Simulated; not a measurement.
## CH7BOSn: structure from calculated spectroscopic constants

These gas-phase data were calculated for one isomer of CH7BOSn at PBE-D3(BJ)/def2-SVP (harmonic, unscaled wavenumbers; equilibrium rotational constants with average atomic masses):

```
rotational constants            : 25.45, 1.335, 1.306 GHz
all wavenumbers above 1500 cm⁻¹ : 3075, 3034, 2959, 2412, 1888, 1887, 1858
```

Candidates:

(1) `C[B](O)[SnH3]`, a singlet
(2) `CB[O][SnH3]`, a singlet

Problem. Assign the data to one candidate and say why.

Solution. Candidate (2). No mode falls between 3300 and 4000 cm⁻¹, where the O–H stretch of (1) would stand.

The same quantities for all candidates:

```
     rotational constants (GHz)               wavenumbers above 1500 cm⁻¹  E above the lowest, PBE-D3(BJ)/def2-SVP (kcal/mol)
(1)         7.644, 1.841, 1.532  3722, 3068, 3040, 2961, 1836, 1832, 1802                                                 2.5
(2)         25.45, 1.335, 1.306  3075, 3034, 2959, 2412, 1888, 1887, 1858                                                 0.0
```

Harmonic stretches to hydrogen usually lie a few per cent above observed fundamentals. Each candidate is one conformer. Atoms past krypton carry core potentials. Programs: an electronic-structure code.

Time and hardware: 4 timed runs behind this (inputs of 11 atoms) needed 39 s to 3.6 min of wall time each, on 2 threads of Intel Xeon at 2.5 GHz (Skylake/Cascade Lake). Launch command: `dft run input.yaml --threads 2 --pin off --max-ram 4350MiB --events-out events.jsonl --progress --plain --runs-dir runs`. The hosts were shared, so the times are rough. The program was a development build.
